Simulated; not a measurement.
Program: an electronic-structure code.

Input file:

```yaml
crystal:
  periodic: [false, false, false]
  atoms:
    - { symbol: B, position_ang: [-0.5664, 0.849, 0.1832] }
    - { symbol: "N", position_ang: [0.5757, -0.1579, 1.1468] }
    - { symbol: C, position_ang: [0.0849, -1.32, 1.8621] }
    - { symbol: "N", position_ang: [0.0208, 0.5127, -0.971] }
    - { symbol: C, position_ang: [-0.1068, 0.7738, -2.3761] }
    - { symbol: H, position_ang: [0.8329, -0.2032, -0.1743] }
    - { symbol: F, position_ang: [-1.5257, 1.5524, 0.7485] }
    - { symbol: H, position_ang: [1.2152, 0.3801, 1.719] }
    - { symbol: H, position_ang: [-0.5441, -1.9001, 1.1892] }
    - { symbol: H, position_ang: [0.9157, -1.9475, 2.1933] }
    - { symbol: H, position_ang: [-0.5113, -1.0448, 2.7372] }
    - { symbol: H, position_ang: [-0.9357, 1.4519, -2.5957] }
    - { symbol: H, position_ang: [0.8185, 1.2192, -2.7521] }
    - { symbol: H, position_ang: [-0.2735, -0.1657, -2.9101] }
magnetization:
  spin_polarized: true
basis:
  gaussian: { orbitals: STO-3G }
hamiltonian:
  xc: pbe0
md:
  timestep: 0.5
  n_steps: 25
  ensemble: npt_langevin
  temperature: 300.0
  initial_velocities: maxwell_boltzmann
  seed: 986690
  pressure: 1.0
```

Run as:

```bash
$ dft run input.yaml --threads 1 --pin off --max-ram 2048MiB --backend cpu --events-out ev --progress --plain --runs-dir out
```

Q: What happens when this is run?

A: The program refused the input.

```
Error: invalid value for `basis.gaussian`: such a run doesn't read md.pressure; remove what it names
```

Run time: the PBE0/STO-3G dynamics run behind this (14 atoms in its input) lasted 0.09 s of wall time on one thread of Intel Xeon at 2.5 GHz (Skylake/Cascade Lake). The host was shared with other jobs. The program was a development build.
